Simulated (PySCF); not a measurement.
# MAc for M along the second period

PBE0 with double-zeta basis sets in PySCF, for the lowest determinant that a PBE0 search found; no spin–orbit coupling. De refers to high-spin ground-configuration atoms. A positive dipole means M(−)Ac(+).

```
M         basis  state (unpaired electrons)  Re (Å)  ωe (cm⁻¹)  De (eV)  μ (D)
B  ANO-RCC-VDZP        quintet (σ ↑↑, π ↑↑)   2.451        520     2.44   5.44
C  ANO-RCC-VDZP         quartet (σ ↑↑, π ↑)   2.210        648     3.46   5.46
N  ANO-RCC-VDZP              triplet (σ ↑↑)   2.015        751     3.66   5.16
O  ANO-RCC-VDZP               doublet (σ ↑)   1.958        773     6.77   5.48
F  ANO-RCC-VDZP      singlet (closed shell)   2.130        527     6.70   2.72
```

By what factor does the bond length vary along the series?

At PBE0 it runs from 1.958 Å (AcO) to 2.451 Å (AcB), a factor of 1.25.

The state changes along the series, so neighbouring rows are not always alike in their bonding.

Spin–orbit coupling is left out, which matters for elements this heavy, above all for dissociation energies. With d or f electrons several states lie close, and the lowest PBE0 determinant need not be the measured ground state.
